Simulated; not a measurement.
The numbers below are computed, except where a source is named.
The cerium ion Ce3+, 55 electrons, occupied as [Kr] 4d10 4f1 5s2 5p5 6s1 (not the ground configuration). Code: a radial shooting solver on a logarithmic mesh with Libxc functionals. Model: Dirac Kohn-Sham, PBE, spin-unpolarised, spherical densities, finite nucleus; open shells are shared between the two j in proportion to 2j + 1; Fermi nuclear charge, rms radius 4.8771 fm.

Unscreened Slater integrals over Kohn-Sham orbitals (hartree). Large and small components are both included.

| integral | value |
|---|---|
| F0(6s1/2,6s1/2) | 0.27233 |
| F0(6s1/2,4f7/2) | 0.34977 |
| G3(6s1/2,4f7/2) | 0.019073 |
| F0(6s1/2,4f5/2) | 0.35002 |
| G3(6s1/2,4f5/2) | 0.018885 |
| F0(6s1/2,5p3/2) | 0.32873 |
| G1(6s1/2,5p3/2) | 0.031770 |
| F0(4f7/2,4f7/2) | 0.89543 |
| F2(4f7/2,4f7/2) | 0.42167 |
| F4(4f7/2,4f7/2) | 0.26365 |
| F6(4f7/2,4f7/2) | 0.18940 |
| F0(4f7/2,4f5/2) | 0.89886 |
| F2(4f7/2,4f5/2) | 0.42331 |
| F4(4f7/2,4f5/2) | 0.26469 |
| G2(4f7/2,4f5/2) | 0.42271 |
| G4(4f7/2,4f5/2) | 0.26433 |
| G6(4f7/2,4f5/2) | 0.18990 |
| F0(4f7/2,5p3/2) | 0.61843 |
| F2(4f7/2,5p3/2) | 0.23282 |
| G2(4f7/2,5p3/2) | 0.13090 |
| G4(4f7/2,5p3/2) | 0.10056 |
| F0(4f5/2,4f5/2) | 0.90234 |
| F2(4f5/2,4f5/2) | 0.42500 |
| F4(4f5/2,4f5/2) | 0.26576 |
| F0(4f5/2,5p3/2) | 0.61947 |
| F2(4f5/2,5p3/2) | 0.23192 |
| G2(4f5/2,5p3/2) | 0.12932 |
| G4(4f5/2,5p3/2) | 0.099528 |
| F0(5p3/2,5p3/2) | 0.52727 |
| F2(5p3/2,5p3/2) | 0.28651 |

The calculation behind this needed 0.13 s of wall time on one thread (processor not recorded).
